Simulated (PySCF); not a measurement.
# What settings do to a single point of La(OH)3

The sound run of La(OH)3 (singlet) uses PySCF 2.14.0, RKS BP86, La lcecp-1-SVP with ECP46, O def2-SVP, H def2-SVP; non-relativistic Hamiltonian with scalar-relativistic core potentials where named; density fitting; no spin-orbit coupling, grid (50, 194), threshold 1e-8 Eh and 55 cycles, at the relaxed geometry:

```xyz
7

La    0.0000    0.0000   -0.5815
O     2.0849    0.0000    0.0249
H     2.9271    0.0000    0.5060
O    -1.0425    1.8056    0.0249
H    -1.4635    2.5350    0.5060
O    -1.0425   -1.8056    0.0249
H    -1.4636   -2.5350    0.5060
```

There La1 has a Mulliken charge of 0.97 e and the dipole about the centre of mass is 1.76 D. Each run below changes one thing and starts from free metal ions and neutral atoms unless it says otherwise; with 55 cycles, smearing, a level shift and second-order steps follow where DIIS fails, and their cycles count. Energy shifts count from the sound run. On f atoms grids over 110 angular points are at least (60, 302).

| change | outcome | cycles | energy shift (eV) | largest force component (eV/Å) | charge on La1 (e) | dipole about the centre of mass (D) |
| --- | --- | --- | --- | --- | --- | --- |
| start from a density of up to 30 smeared cycles (not counted) | converged | 8 | 0.0000 | 0.01 | 0.97 | 1.76 |
| grid (99, 590) | converged | 7 | -0.0009 | 0.02 | 0.97 | 1.76 |

Question: One further run converged with energy shift (eV) 2.26, largest force component (eV/Å) 3.56, charge on La1 (e) 1.04, dipole about the centre of mass (D) 2.41. Which change was it?
A. spin (2S) set to 8, limit 83 cycles
B. all coordinates × 1.12
C. charge changed by +5, spin kept, limit 58 cycles

Answer: B.

Question: And the other changes listed?

Answer: 
| change | outcome | cycles | energy shift (eV) | largest force component (eV/Å) | charge on La1 (e) | dipole about the centre of mass (D) |
| --- | --- | --- | --- | --- | --- | --- |
| spin (2S) set to 8, limit 83 cycles | not converged | 59 | – | – | – | – |
| charge changed by +5, spin kept, limit 58 cycles | refused | – | – | – | – | – |

Forces carry noise of the integration grid, about 0.01 to 0.03 eV/Å.

Cost: 6 of the runs behind this (PySCF; inputs of 7 atoms; 1 unconverged or failed) lasted 3.1 to 39 s of wall time each (median 7.3 s), on 2 threads of Arm Neoverse V2. The hosts were shared with other jobs.
